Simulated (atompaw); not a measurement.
# Pseudopotential generation for cobalt (Co): PAW (atompaw), LDA (PW92), scalar-relativistic.

atompaw 4.2.0.5 input, output lines left out:

```
Co 27
LDA-PW scalarrelativistic loggrid 1500 logderivrange -3 5 201
4 4 3 0 0 0
4 1 0
3 2 7
0 0 0
c
c
c
v
c
c
v
v
2
2.60 1.95 1.80 2.30
y
0.1
n
y
0.5
n
y
-0.25
n
bloechl sinc
bessel
```

Does this generation succeed?

No. atompaw 4.2.0.5 stopped with "atompaw: The overlap operator has at least one negative eigenvalue!": the overlap operator built from these waves and projectors is not positive definite.

Time and hardware: the atompaw run behind this lasted 7.3 s of wall time on one thread (processor not recorded).
